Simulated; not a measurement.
The structure below was handed to an optimiser as a first guess. [VOF2]+, start shape: trigonal planar.

```xyz
4

V      0.0331     0.0000     0.0000
O      2.0539     0.0000     0.0000
F     -1.0435     1.8646     0.0000
F     -1.0435    -1.8646     0.0000
```
Charge +1, spin multiplicity 1.

Task: What does the optimisation end at, by PBE0-D3(BJ)/def2-TZVP, restricted?

Result: After 9 energy evaluations the energy has fallen by 192.3 kcal/mol and the intended bonds are there, in a shape that is trigonal planar. The end point (C2v): first-order saddle, 167i cm⁻¹. The lowest imaginary mode moves mainly V1, O2, F3, F4. The symmetry of the start probably held the run here.
Displaced along the imaginary mode, the structure relaxes by a further 3.66 kcal/mol and now the bonds are those of the previous point, in a shape that is pyramidal, angles summing to 333° (now against before: sorted bond angles differing by up to 17°). The end point (Cs): minimum.

Final distances V1–O2 1.513 Å, V1–F3 1.667 Å, V1–F4 1.667 Å; angles at V1 108, 108, 116°.

Bonds are judged by distance (1.2 times the sum of covalent radii, 1.32 for bridging hydrogen, 1.5 where pieces are held stiffly; atoms across a flat four-ring of two O, N, S or halogen bridges, and doubly bridged s-block atoms, are not joined).
